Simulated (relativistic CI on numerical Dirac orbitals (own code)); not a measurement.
Computed by Dirac-Coulomb-Breit CI, orbitals from a KLI potential per configuration, QED by a radiative potential, unscaled Slater integrals (own radial code, finite nucleus).

The strongest absorption lines from the ground level of an ion, among the configurations computed and to levels below about 1510 eV (vacuum wavelength in nm, gf): 1.8245 (5.2), 1.8292 (0.81), 1.8378 (2.5), 1.8432 (0.77), 1.9070 (3.3), 2.3442 (2.8), 2.3469 (1.1), 2.3924 (1.3).

(1) Which ion is it?
A. Cn⁶⁵⁺
B. Og⁷³⁺
C. Sg⁵⁹⁺
D. Og⁷¹⁺

Results:

(1) D. Og⁷¹⁺ has 47 electrons and the ground level 4s2 4p6 4d10 4f 2F°_5/2; the strongest line goes to 4s2 4p6 4d9 4f2 2F_5/2. The pattern of lines fixes the number of electrons, and along that sequence the line energies rise steadily with the charge (about as its square where n changes within one kind of shell, about linearly where n is kept but much faster in heavy ions where fine structure, which grows about as Z⁴, sets the gap, and irregularly where shells cross), which fixes Z. Configurations outside the model, such as inner-shell arrays, can give stronger lines. At this charge energies of transitions that change n are usually good to better than 1 %, and those within a shell (Δn = 0) to a few per cent.

LS names give the leading component of a level, which can be under half, so a name can repeat, a term be missing and a line seem to break the LS rules.

The run behind this took 1.1 s (wall time) on one thread (processor not recorded).
